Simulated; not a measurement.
Sg III, configuration [Hg] 5f14 6p5 6d4 7s1 (not the ground configuration).

Calculated with a radial shooting solver on a logarithmic mesh with Libxc functionals: Dirac Kohn-Sham, LDA (Slater exchange, VWN5 correlation), spin-unpolarised, spherical densities, finite nucleus; open shells fill j = l - 1/2 first; Fermi nuclear charge, rms radius 5.97 fm (estimated from 0.836 A^(1/3) + 0.57 fm).

Energy parts (Ry):
part                        energy
total                  -81448.1819
kinetic                109807.1948
electron-nucleus      -219500.5257
Hartree                 29462.1955
exchange-correlation    -1217.0465

Orbitals (lengths in bohr, moments of r in powers of bohr; r(max) is where P^2 peaks):
| orbital | occ. | eigenvalue (Ry) | r(max) | <r^2> | small-component weight |
|---|---|---|---|---|---|
| 1s1/2 | 2 | -12128.73 | 0.006087 | 0.0001707 | 1.79e-01 |
| 2s1/2 | 2 | -2401.198 | 0.03847 | 0.002449 | 4.35e-02 |
| 2p1/2 | 2 | -2333.485 | 0.02597 | 0.001614 | 4.40e-02 |
| 2p3/2 | 4 | -1748.270 | 0.03694 | 0.002764 | 3.45e-02 |
| 3s1/2 | 2 | -633.7193 | 0.1099 | 0.01603 | 1.52e-02 |
| 3p1/2 | 2 | -601.1959 | 0.1005 | 0.01411 | 1.53e-02 |
| 3p3/2 | 4 | -461.5140 | 0.1219 | 0.02009 | 1.24e-02 |
| 3d3/2 | 4 | -410.2538 | 0.09253 | 0.01479 | 1.24e-02 |
| 3d5/2 | 6 | -384.7669 | 0.09793 | 0.01634 | 1.17e-02 |
| 4s1/2 | 2 | -175.7321 | 0.2433 | 0.07247 | 5.83e-03 |
| 4p1/2 | 2 | -160.1601 | 0.2377 | 0.07078 | 5.74e-03 |
| 4p3/2 | 4 | -121.2498 | 0.2776 | 0.09558 | 4.66e-03 |
| 4d3/2 | 4 | -96.77335 | 0.2637 | 0.09172 | 4.44e-03 |
| 4d5/2 | 6 | -90.13918 | 0.2743 | 0.09900 | 4.20e-03 |
| 4f5/2 | 6 | -57.88284 | 0.2260 | 0.08681 | 3.85e-03 |
| 4f7/2 | 8 | -55.97858 | 0.2306 | 0.09007 | 3.76e-03 |
| 5s1/2 | 2 | -43.71910 | 0.4887 | 0.2871 | 2.13e-03 |
| 5p1/2 | 2 | -36.99464 | 0.4954 | 0.3013 | 2.02e-03 |
| 5p3/2 | 4 | -26.32314 | 0.5726 | 0.4067 | 1.59e-03 |
| 5d3/2 | 4 | -16.49419 | 0.5983 | 0.4748 | 1.35e-03 |
| 5d5/2 | 6 | -14.94411 | 0.6215 | 0.5155 | 1.26e-03 |
| 5f5/2 | 6 | -3.75453 | 0.6977 | 0.8544 | 8.06e-04 |
| 5f7/2 | 8 | -3.48023 | 0.7124 | 0.9040 | 7.69e-04 |
| 6s1/2 | 2 | -8.05787 | 0.9999 | 1.304 | 5.59e-04 |
| 6p1/2 | 2 | -5.86519 | 1.065 | 1.551 | 4.70e-04 |
| 6p3/2 | 3 | -3.98015 | 1.272 | 2.285 | 3.19e-04 |
| 6d3/2 | 4 | -1.62499 | 1.618 | 4.433 | 1.61e-04 |
| 6d5/2 | 0 | -1.49112 | 1.713 | 4.989 | 1.42e-04 |
| 7s1/2 | 1 | -1.64118 | 2.371 | 7.754 | 9.37e-05 |

The highest occupied level is 6d3/2 at -22.109 eV. The density falls to 0.001 e/bohr^3 at r = 4.06 bohr. Summed over all electrons, <r^2> = 61.39 bohr^2, which gives a Langevin (diamagnetic) susceptibility term of -48.6 x 10^-6 cm^3/mol.

The run behind this needed 0.17 s (wall time) on one thread (processor not recorded).
